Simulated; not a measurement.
Reactions of CH7FO2Si2, SMILES `O[SiH2]C[SiH](O)F`.

Isolated molecules relaxed with PBE0-D4/def2-TZVP; ΔE leaves out vibrations. CBS: MP2 limit from def2 TZ/QZ plus the TZ coupled-cluster correction, frozen cores. This one scheme is used for every species. Functionals use def2-TZVPP. Open shells (•) are unrestricted, without spin–orbit coupling. Each species was taken in one conformer, which may not be the lowest.

```tsv
reaction	B2PLYP (kJ/mol)	r2SCAN-D4 (kJ/mol)	CCSD(T)/CBS(def2) (kJ/mol)
`O[SiH2]C[SiH](O)F` + `CC1CO1` → `O[Si@@H](F)[C@@H]1CO1` + `CC[SiH2]O`	58	62	60
`O[SiH2]C[SiH](O)F` + `O[SiH2]N[SiH](O)Cl` → `O[Si@H](F)N[Si@H](O)Cl` + `O[SiH2]C[SiH2]O`	-8	-8	-8
`O[SiH2]C[SiH](O)F` + `CN(C)CO` → `O[SiH](O)C[SiH](O)F` + `CN(C)C`	-187	-188	-188
`O[SiH2]C[SiH](O)F` → `[CH2][SiH2]O`• + `O[SiH]F`•	407	400	432
`O[SiH2]C[SiH](O)F` + H₂O → `OC[SiH](O)F` + silanol	135	143	149
`O[SiH2]C[SiH](O)F` + `CN([SiH3])[SiH2]O` → `CN([SiH2]O)[SiH2]O` + `O[SiH](F)C[SiH3]`	5	3	5
`O[SiH2]C[SiH](O)F` + H₂S → `O[SiH](F)CS` + silanol	85	91	89
`O[SiH2]C[SiH](O)F` → `C[SiH](O)F` + `O[SiH]`	197	224	210
`O[SiH2]C[SiH](O)F` → `CO[SiH](F)O[SiH3]`	-15	-2	-5
`O[SiH2]C[SiH](O)F` + `N[SiH2]C[SiH](N)F` → `O[SiH2]C[SiH2]O` + `N[SiH2]C[Si](N)(F)F`	4	1	3
```

Largest T1 diagnostic: 0.016, for `O[SiH]`.

Wall-clock times of runs on species here (3 to 15 atoms): PBE0-D4/def2-TZVPP single point (25 runs), 0.2 to 12 s each on 2 to 4 threads, plus one NVIDIA H100 GPU for 10 of the runs; PBE0-D4/def2-TZVP vibrational analysis (12 runs), 0.8 s to 3.4 min each on 2 to 4 threads. They ran on various AMD EPYC, Arm Neoverse and Intel Xeon processors (where recorded). Some hosts and some GPUs were shared, and the program was a development build.
